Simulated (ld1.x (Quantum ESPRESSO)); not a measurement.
Pseudopotential generation for erbium (Er): PAW, PBE, scalar-relativistic.

ld1.x (Quantum ESPRESSO) 7.5 was run on this input:

```
&input
   title='Er', zed=68., rel=1, dft='PBE', iswitch=3,
   config='[Xe] 4f12 5d0 6s2 6p0',
   nld=4, rlderiv=3.35, eminld=-6.0, emaxld=5.0, deld=0.02
 /
 &inputp
   pseudotype=3, lpaw=.true., tm=.true., lloc=-1, rcloc=3.00,
   nlcc=.false.,
   which_augfun='BESSEL', rmatch_augfun=0.90,
   file_pseudopw='Er.UPF', file_wfcaegen='ae.wfc', file_wfcncgen='nc.wfc', file_beta='beta', file_chi='chi', file_wfcusgen='us.wfc'
 /
8
5S  1  0   2.00   0.00  1.60  1.95  0.0
6S  2  0   2.00   0.00  1.60  1.95  0.0
5P  2  1   6.00   0.00  2.00  2.25  0.0
6P  3  1   0.00   0.00  2.00  2.25  0.0
5D  3  2   0.00   0.00  2.30  3.10  0.0
5D  3  2   0.00   2.45  2.30  3.10  0.0
4F  4  3  12.00   0.00  1.00  1.15  0.0
4F  4  3   0.00   0.95  1.00  1.15  0.0
 &test
   configts(1)='4f12 5s2 5p6 5d0 6s2 6p0'
 /
```

Command:

```bash
ld1.x < Er.in > Er.out
```

Resulting log (shortened: banner, matrices, multipoles, cross overlaps and the repeated all-electron block are left out):

```
Program LD1 v.7.5
     --------------------------- All-electron run ----------------------------

     Er
     scalar relativistic calculation

     atomic number is 68.00
     dft =PBE   lsd =0 sic =0 latt =0  beta=0.20 tr2=1.0E-14
     Exchange-correlation= PBE
                           (   1   4   3   4   0   0   0)
     mesh =1267 r(mesh) = 100.03222 a.u. xmin = -7.00 dx = 0.01250
     1 Ry =  13.60569312 eV, c = 137.03599908

     n l     nl                  e(Ry)          e(Ha)          e(eV)
     1 0     1S 1( 2.00)     -4217.1390     -2108.5695    -57377.0984
     2 0     2S 1( 2.00)      -708.4555      -354.2277     -9639.0275
     2 1     2P 1( 6.00)      -626.5417      -313.2708     -8524.5339
     3 0     3S 1( 2.00)      -158.7371       -79.3686     -2159.7284
     3 1     3P 1( 6.00)      -133.8243       -66.9122     -1820.7729
     4 0     4S 1( 2.00)       -31.3107       -15.6554      -426.0042
     4 1     4P 1( 6.00)       -23.1195       -11.5597      -314.5563
     3 2     3D 1(10.00)      -102.6649       -51.3324     -1396.8267
     5 0     5S 1( 2.00)        -3.8116        -1.9058       -51.8596
     5 1     5P 1( 6.00)        -1.9391        -0.9695       -26.3823
     4 2     4D 1(10.00)       -12.1529        -6.0764      -165.3484
     4 3     4F 1(12.00)        -0.2304        -0.1152        -3.1351
     5 2     5D 1( 0.00)        -0.0672        -0.0336        -0.9139
     6 0     6S 1( 2.00)        -0.2816        -0.1408        -3.8307
     6 1     6P 1( 0.00)        -0.0833        -0.0416        -1.1331

     final scf error:  7.5E-15 reached in  36 iterations

     Etot =  -26172.745710 Ry,  -13086.372855 Ha, -356098.346315 eV

     Ekin =   28379.594836 Ry,   14189.797418 Ha,  386124.058287 eV
     Encl =  -64237.700355 Ry,  -32118.850178 Ha, -873998.437961 eV
     Eh   =   10240.621545 Ry,    5120.310772 Ha,  139330.754124 eV
     Exc  =    -555.261735 Ry,    -277.630867 Ha,   -7554.720765 eV

     normalization and overlap integrals

     s(1S/1S) =  1.000000  <r> =   0.0204  <r2> =    0.0006  r(max) =   0.0128
     s(2S/2S) =  1.000000  <r> =   0.0865  <r2> =    0.0088  r(max) =   0.0728
     s(2P/2P) =  1.000000  <r> =   0.0767  <r2> =    0.0072  r(max) =   0.0596
     s(3S/3S) =  1.000000  <r> =   0.2253  <r2> =    0.0580  r(max) =   0.2081
     s(3P/3P) =  1.000000  <r> =   0.2245  <r2> =    0.0584  r(max) =   0.2030
     s(4S/4S) =  1.000000  <r> =   0.5081  <r2> =    0.2915  r(max) =   0.4750
     s(4P/4P) =  1.000000  <r> =   0.5390  <r2> =    0.3307  r(max) =   0.4931
     s(3D/3D) =  1.000000  <r> =   0.2038  <r2> =    0.0487  r(max) =   0.1662
     s(5S/5S) =  1.000000  <r> =   1.2532  <r2> =    1.7706  r(max) =   1.1113
     s(5P/5P) =  1.000000  <r> =   1.4970  <r2> =    2.5602  r(max) =   1.2751
     s(4D/4D) =  1.000000  <r> =   0.5837  <r2> =    0.3958  r(max) =   0.5120
     s(4F/4F) =  1.000000  <r> =   0.8327  <r2> =    0.9773  r(max) =   0.5120
     s(5D/5D) =  1.000000  <r> =   3.6848  <r2> =   17.9426  r(max) =   2.1022
     s(6S/6S) =  1.000000  <r> =   4.0183  <r2> =   18.4506  r(max) =   3.3804
     s(6P/6P) =  1.000000  <r> =   5.8984  <r2> =   40.3831  r(max) =   4.7374

     ------------------------ End of All-electron run ------------------------

     --------------------- Generating PAW atomic setup --------------------

      Generating local potential from pseudized AE potential:
      Matching radius rcloc =   3.0000

      Local pseudo, rcloc= 3.021 Estimated cut-off energy=     2.64 Ry

      Computing core charge for PAW:

       r > 0.67 : true rho core
       r < 0.67 : rho core = a sin(br)/r    a=  71.16  b=   3.80

      Integrated core pseudo-charge :  17.92
      Wfc-us  5S rcutus= 1.926  Estimated cut-off energy=    14.65 Ry
      Wfc-us  6S rcutus= 1.926  Estimated cut-off energy=    29.09 Ry
      Wfc-us  5P rcutus= 2.238  Estimated cut-off energy=    16.82 Ry
      Wfc-us  6P rcutus= 2.238  Estimated cut-off energy=    30.39 Ry
      Wfc-us  5D rcutus= 3.097  Estimated cut-off energy=    11.75 Ry
      Wfc-us  5D rcutus= 3.097  Estimated cut-off energy=    11.53 Ry
      Wfc-us  4F rcutus= 1.139  Estimated cut-off energy=   121.81 Ry
      Wfc-us  4F rcutus= 1.139  Estimated cut-off energy=   138.75 Ry

     Required augmentation: BESSEL   radius:    0.900000
     Suggested rho cutoff for augmentation: 186.76 Ry

     Estimated PAW energy = -886.036526 Ryd

     ------------------- End of pseudopotential generation -------------------

     Computing logarithmic derivative in   3.35940
     Computing logarithmic derivative in   3.35940
     Computing the partial wave expansion
     R is outside the sphere for l=    0 j= 0.00
     R is outside the sphere for l=    0 j= 0.00
     R is outside the sphere for l=    1 j= 0.00
     R is outside the sphere for l=    1 j= 0.00
     R is outside the sphere for l=    2 j= 0.00
     R is outside the sphere for l=    2 j= 0.00
     R is outside the sphere for l=    3 j= 0.00
     R is outside the sphere for l=    3 j= 0.00

     ---------------------- Testing the pseudopotential ----------------------

     Er
     scalar relativistic calculation

     atomic number is 68.00   valence charge is 22.00
     dft = SLA  PW   PBX  PBC   lsd =0 sic =0 latt =0  beta=0.20 tr2=1.0E-14
     mesh =1267 r(mesh) = 100.03222 xmin = -7.00 dx = 0.01250

     n l     nl             e AE (Ry)        e PS (Ry)    De AE-PS (Ry)
     4 3     4F   1(12.00)       -0.23043       -0.23063        0.00020
     1 0     5S   1( 2.00)       -3.81161       -3.81181        0.00019
     2 1     5P   1( 6.00)       -1.93906       -1.93922        0.00016
     3 2     5D   1( 0.00)       -0.06717       -0.06725        0.00008
     2 0     6S   1( 2.00)       -0.28155       -0.28162        0.00007
     3 1     6P   1( 0.00)       -0.08328       -0.08333        0.00005

     eps = 3.4E-15  iter = 15

     Etot =  -26172.745710 Ry,  -13086.372855 Ha, -356098.346315 eV
     Etotps =  -886.036523 Ry,    -443.018262 Ha,  -12055.141028 eV

     Ekin =     716.186852 Ry,     358.093426 Ha,    9744.218522 eV
     Encl =   -1420.214300 Ry,    -710.107150 Ha,  -19322.999938 eV
     Ehrt =     373.252307 Ry,     186.626154 Ha,    5078.356347 eV
     Ecxc =    -555.261381 Ry,    -277.630691 Ha,   -7554.715958 eV

     ---------------------- End of pseudopotential test ----------------------
```

Generation and configuration tests took about 3.8 s on one core of a shared server CPU.

Transferability test of the new file with ld1.x, input:

```
&input
   title='Er', zed=68., rel=1, dft='PBE', iswitch=2,
   config='[Xe] 4f12 5d0 6s2 6p0'
 /
 &test
   file_pseudo='Er.UPF', nconf=8,
   configts(1)='4f12 5s2 5p6 5d0 6s2 6p0',
   configts(2)='4f12 5s2 5p6 5d0 6s1 6p0',
   configts(3)='4f12 5s2 5p6 5d0 6s0 6p0',
   configts(4)='4f11 5s2 5p6 5d0 6s0 6p0',
   configts(5)='4f10 5s2 5p6 5d0 6s0 6p0',
   configts(6)='4f13 5s2 5p6 5d0 6s0 6p0',
   configts(7)='4f12 5s2 5p6 5d1 6s0 6p0',
   configts(8)='4f11 5s2 5p6 5d1 6s1 6p0'
 /
```

```bash
ld1.x < Er.test.in > Er.test.out
```

Pseudopotential blocks of its output, shortened (energy terms left out; the distinct warnings before each block abridged to one line each):

```
     ---------------------- Testing the pseudopotential ----------------------

     n l     nl             e AE (Ry)        e PS (Ry)    De AE-PS (Ry)
     4 3     4F   1(12.00)       -0.23043       -0.23063        0.00020
     1 0     5S   1( 2.00)       -3.81161       -3.81181        0.00019
     2 1     5P   1( 6.00)       -1.93906       -1.93922        0.00016
     3 2     5D   1( 0.00)       -0.06717       -0.06725        0.00008
     2 0     6S   1( 2.00)       -0.28155       -0.28162        0.00007
     3 1     6P   1( 0.00)       -0.08328       -0.08333        0.00005

     eps = 6.9E-15  iter = 14

     Etot =  -26172.745710 Ry,  -13086.372855 Ha, -356098.346315 eV
     Etotps =  -886.036521 Ry,    -443.018260 Ha,  -12055.140999 eV

     ---------------------- End of pseudopotential test ----------------------

          ---------------------- Testing the pseudopotential ----------------------

     n l     nl             e AE (Ry)        e PS (Ry)    De AE-PS (Ry)
     4 3     4F   1(12.00)       -0.71428       -0.71510        0.00082
     1 0     5S   1( 2.00)       -4.30073       -4.30053       -0.00020
     2 1     5P   1( 6.00)       -2.42710       -2.42769        0.00059
     3 2     5D   1( 0.00)       -0.48993       -0.49027        0.00034
     2 0     6S   1( 1.00)       -0.66574       -0.66565       -0.00009
     3 1     6P   1( 0.00)       -0.40271       -0.40259       -0.00012

     eps = 2.5E-16  iter = 18

     Etot =  -26172.276656 Ry,  -13086.138328 Ha, -356091.964506 eV
     Etotps =  -885.567263 Ry,    -442.783632 Ha,  -12048.756424 eV
     dEtot_ae =       0.469054 Ry
     dEtot_ps =       0.469258 Ry,   Delta E=      -0.000203 Ry

     ---------------------- End of pseudopotential test ----------------------

          Warning: n=1, l=0 expected 0 nodes, found 1
     Warning: n=4, l=3 expected 0 nodes, found 1
     ---------------------- Testing the pseudopotential ----------------------

     n l     nl             e AE (Ry)        e PS (Ry)    De AE-PS (Ry)
     4 3     4F   1(12.00)       -1.28158       -1.28340        0.00182
     1 0     5S   1( 2.00)       -4.87461       -4.87399       -0.00062
     2 1     5P   1( 6.00)       -2.99670       -2.99796        0.00126
     3 2     5D   1( 0.00)       -0.99065       -0.99136        0.00072
     2 0     6S   1( 0.00)       -1.09388       -1.09343       -0.00045
     3 1     6P   1( 0.00)       -0.75666       -0.75594       -0.00071

     eps = 1.5E-15  iter = 16

     Etot =  -26171.398004 Ry,  -13085.699002 Ha, -356080.009848 eV
     Etotps =  -884.688489 Ry,    -442.344244 Ha,  -12036.800088 eV
     dEtot_ae =       1.347706 Ry
     dEtot_ps =       1.348032 Ry,   Delta E=      -0.000327 Ry

     ---------------------- End of pseudopotential test ----------------------

          Warning: n=2, l=1 expected 0 nodes, found 1
     ---------------------- Testing the pseudopotential ----------------------

     n l     nl             e AE (Ry)        e PS (Ry)    De AE-PS (Ry)
     4 3     4F   1(11.00)       -2.60479       -2.55121       -0.05358  !
     1 0     5S   1( 2.00)       -6.02604       -6.03104        0.00500  !
     2 1     5P   1( 6.00)       -4.06990       -4.05049       -0.01941  !
     3 2     5D   1( 0.00)       -1.83607       -1.79154       -0.04454  !
     2 0     6S   1( 0.00)       -1.74015       -1.75687        0.01672  !
     3 1     6P   1( 0.00)       -1.30360       -1.33051        0.02691  !

     eps = 4.9E-15  iter = 32

     Etot =  -26169.471292 Ry,  -13084.735646 Ha, -356053.795591 eV
     Etotps =  -882.773391 Ry,    -441.386696 Ha,  -12010.743859 eV
     dEtot_ae =       3.274418 Ry
     dEtot_ps =       3.263130 Ry,   Delta E=       0.011288 Ry

     ---------------------- End of pseudopotential test ----------------------
```

The test run then stopped with an error in new_paw_hamiltonian: “negative rho”.
